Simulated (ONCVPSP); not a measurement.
# americium (Am), ONCV: configuration errors across variants

ONCVPSP 4.0.1 input, shortened (lines: element, Z, core and valence counts, functional; n l f; lmax; l rc ep ncon nbas qcut; lloc lpopt rc5 dvloc0; l nproj debl; icmod fcfact rcfact), Wu-Cohen, scalar-relativistic:

```
  Am 95.00   13    4  -118130      upf
    1    0    2.00
    2    0    2.00
    2    1    6.00
    3    0    2.00
    3    1    6.00
    3    2   10.00
    4    0    2.00
    4    1    6.00
    4    2   10.00
    4    3   14.00
    5    0    2.00
    5    1    6.00
    5    2   10.00
    5    3    7.00
    6    0    2.00
    6    1    6.00
    7    0    2.00
    3
    0    2.50    0.00    5    8    5.80
    1    2.30    0.00    4    7    4.80
    2    2.25    0.17    3    6    3.60
    3    1.20    0.00    4    8    8.40
    4    5    1.05    1.00
    0    3    2.20
    1    2    3.30
    2    2    3.80
    3    1    2.30
    3    2.00    1.10
```

In the d channel the program set the typed energies aside and used 0.050, 3.850 Ha.

All-electron excitation energies from the reference (eV): (1) 5f7 6s2 6p6 7s1 6.400; (2) 5f7 6s2 6p6 7s0 18.149; (3) 5f6 6s2 6p6 6d1 7s2 2.614.

A true bound ghost makes a file unfit for plane-wave use even where its test errors are small: the radial tests pick states by their node count and pass the ghost by.

Errors AE − PS in meV (a dash: test not solved or not reliable):

| change | (1) | (2) | (3) | bound ghosts | GHOST(+) flags above zero |
| --- | --- | --- | --- | --- | --- |
| base | -4.9 | -13 | +33 | s, p | d |
| core correction Teter function, fcfact 1.7, rcfact 1.1 | -4.9 | -13 | +33 | s, p | d |
| core correction Teter function, fcfact 2.5, rcfact 1.1 | -4.9 | -13 | +32 | s, p | d |
| core correction Teter function, fcfact 3.4, rcfact 1.1 | -4.9 | -13 | +31 | s, p | d |
| core correction Teter function, fcfact 4.1, rcfact 1.1 | -4.9 | -13 | +30 | s, p | d |
| core correction Teter function, fcfact 5.1, rcfact 1.1 | -4.9 | -13 | +29 | s, p | d |
| core correction Teter function, fcfact 6.9, rcfact 1.1 | -4.9 | -13 | +28 | s, p | d |
| core correction Teter function, fcfact 7.8, rcfact 1.1 | -4.9 | -13 | +27 | s, p | d |

Give the same row for: core correction Teter function, fcfact 5.7, rcfact 1.1.

-4.9, -13, +29; bound ghosts: s, p; GHOST(+) flags above zero: d.

Timing: 8 timed runs behind this took 5 to 5.3 s of wall time each (median 5.2 s), on one thread (processor not recorded).
